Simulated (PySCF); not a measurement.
C$_{5}$H$_{5}$N, charge +1, doublet, at a GFN2-xTB geometry (a state made from the parent by changing its charge; the spin is typed, not shown lowest).

Here is a job for PySCF.
```python
from pyscf import gto, scf, dft
import numpy

mol = gto.M(
    atom='''
C    -0.44127259    1.25885417    0.04128929
C    -1.34713651    0.23476813   -0.15761661
C    -0.83943962   -1.07087653   -0.19390255
N     0.43131344   -1.23044291   -0.04035742
C     1.32782964   -0.32239336    0.14820455
C     0.90937434    1.01407157    0.19857743
H    -0.80051802    2.28370282    0.07490340
H    -2.40856432    0.39067044   -0.28409065
H    -1.47743455   -1.93292137   -0.34505876
H     2.36712568   -0.60517282    0.26181154
H     1.64406551    1.79027743    0.35562378
''',
    basis='aug-cc-pvdz',
    charge=1,
    spin=1,
    verbose=4,
)
print('smallest overlap eigenvalue', numpy.linalg.eigvalsh(mol.intor('int1e_ovlp'))[0])

mf = dft.UKS(mol)
mf.xc = 'm062x'
mf = mf.density_fit(auxbasis='def2-universal-jkfit')
mf.kernel()
```

Question: Estimate the HOMO energy that DF-M062X/aug-cc-pVDZ in PySCF returns for this input.

Answer: -14.83 eV

Question: What number of basis functions does DF-M062X/aug-cc-pVDZ give?

Answer: 183

Question: Estimate the total energy that DF-M062X/aug-cc-pVDZ returns for this input.

Answer: -247.8683 Eh

These values belong to the state on which the SCF converged, which isn't shown to be the lowest.

Question: Roughly what does it cost on one core?

Answer: around 60 core-seconds (rough).
